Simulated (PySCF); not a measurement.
W(CO)6, C6O6W (singlet state).
Geometry (PBE0-D3(BJ)/def2-SVP, Å), atoms numbered from 1 in this order:
```
atom  x, y, z in Å
W1     0.0029   -0.0042    0.0018
C2    -0.0161   -0.0150    2.0741
O3    -0.0304   -0.0209    3.2159
C4     0.0196    0.0075   -2.0703
O5     0.0295    0.0152   -3.2121
C6     2.0754    0.0020    0.0203
O7     3.2172    0.0053    0.0312
C8    -2.0692   -0.0097   -0.0178
O9    -3.2110   -0.0139   -0.0311
C10    0.0024    2.0678    0.0120
O11   -0.0001    3.2096    0.0177
C12    0.0043   -2.0770   -0.0077
O13    0.0061   -3.2187   -0.0118
```

Computed, not measured: PySCF 2.14.0, PBE0-D3(BJ)/def2-SVP geometry optimisation, gas phase, def2 core potentials past Kr.

(1) Which atoms are bound to W1, and at what distances?

(2) List the angles at W1.

(3) What is the shape at W1?

(4) What are the other bond lengths?

(5) Give some angles away from the centre.

(6) What are the rotational constants (commonest isotopes, rigid rotor)?

Results:

(1) 6 atoms: C10 2.072 Å, C8 2.072 Å, C4 2.072 Å, C2 2.072 Å, C6 2.073 Å, C12 2.073 Å. The nearest atom not counted as bound is O11, at 3.21 Å (others tie with it).

(2) 
```
     angle  degrees  distance of the outer atoms (Å)
C10–W1–C12    180.0                             4.14
  C6–W1–C8    180.0                             4.14
  C2–W1–C4    179.9                             4.14
 C8–W1–C10     90.1                             2.93
 C6–W1–C12     90.1                             2.93
 C4–W1–C12     90.1                             2.93
  C4–W1–C6     90.0                             2.93
  C2–W1–C8     90.0                             2.93
 C2–W1–C10     90.0                             2.93
  C2–W1–C6     90.0                             2.93
 C2–W1–C12     90.0                             2.93
 C4–W1–C10     90.0                             2.93
  C4–W1–C8     89.9                             2.93
 C8–W1–C12     89.9                             2.93
 C6–W1–C10     89.8                             2.93
```

(3) Octahedral: the three widest angles are 180.0°, 180.0° and 179.9°, the others run from 89.8° to 90.1°.

(4) C2–O3 and 5 like bonds 1.142 Å.

(5) W1–C2–O3 179.8°.

(6) A = 583.5, B = 582.9, C = 582.1 MHz: a spherical top.

Point group: Oh (tolerance 0.08 Å). Charge 0, singlet. Whether it is a minimum is left open (no frequencies).

Timing: the PBE0-D3(BJ)/def2-SVP geometry optimisation behind this (13 atoms in its input) took 2.8 min (wall time) on 2 threads of Arm Neoverse V1, with a peak memory of 1 GiB. The host was shared with other jobs.
